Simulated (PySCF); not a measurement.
Relaxed structures of C2H3BS, singlet (PBE0-D4/def2-TZVP; forces vanish, vibrations not checked; lower isomers may exist, and structures with a doubtful reference or unclear bonds are left out; Å). Program: PySCF 2.14 with density fitting (its default auxiliary sets; JK sets also for MP2 and CCSD(T)). Basis: def2-TZVPP. Cores are frozen in the correlated methods.

(1) Rank them by CCSD(T) energy, lowest first, and give each one's height above the lowest. Links in brackets join atoms within 1.22 times the sum of their covalent radii (1.1 for two metals). (Judge from chemistry; the value comes from the calculation.)
A.
C₂H₃BS ([CH][C][BH][SH])
```
7
angstrom
C -1.5926 -0.0338 -0.9123
C -0.6981 0.0647 -0.1072
B 0.4145 0.1892 0.9012
S 2.1119 -0.1459 0.5012
H -2.3850 -0.1196 -1.6198
H 0.2084 0.5217 2.0270
H 1.9458 -0.4741 -0.7923
```
B.
C₂H₃BS ([SH][C]1[BH][CH]1)
```
7
angstrom
C 0.9205 -0.1521 -0.0956
C -0.4047 0.0715 0.0726
B 0.4962 0.2909 1.2244
S -1.9156 0.0442 -0.6981
H -1.5167 -0.3662 -1.9188
H 0.6848 0.5961 2.3497
H 1.5906 -0.4707 -0.8815
```
C.
C₂H₃BS ([C][C][BH][SH2])
```
7
angstrom
C -1.3138 0.1777 -1.0511
C -0.6387 0.2239 0.0172
B 0.2909 0.2486 1.0868
S 1.9810 -0.6822 0.5297
H 2.9540 0.2026 0.8310
H 0.3868 0.5872 2.2219
H 1.9095 -0.3463 -0.7699
```
D.
a complex of C₂HBS ([CH][C][B][S]) + H₂
```
7
angstrom
C -1.4987 -0.2037 -1.2386
C -0.4223 0.1475 -0.8217
B 0.8871 0.5741 -0.3125
S 2.3189 1.0406 0.2427
H -2.4501 -0.5142 -1.6068
H -0.5226 -0.7306 2.6692
H -0.7547 -0.0274 2.7593
```

The T1 diagnostic stays at or below 0.018.

Answers

(1) By the calculation: A (0.00 kcal/mol), D (17.04 kcal/mol), B (17.86 kcal/mol), C (84.22 kcal/mol). Heights count from the lowest.

For scale, one of the runs: CCSD(T)/def2-TZVPP, 177 basis functions, launched by `OMP_NUM_THREADS=2 python run.py`. Hardware: 2 CPU threads of an Intel Xeon Platinum 8375C, shared host. Wall time 4.5 min; peak host memory 1.6 GiB.
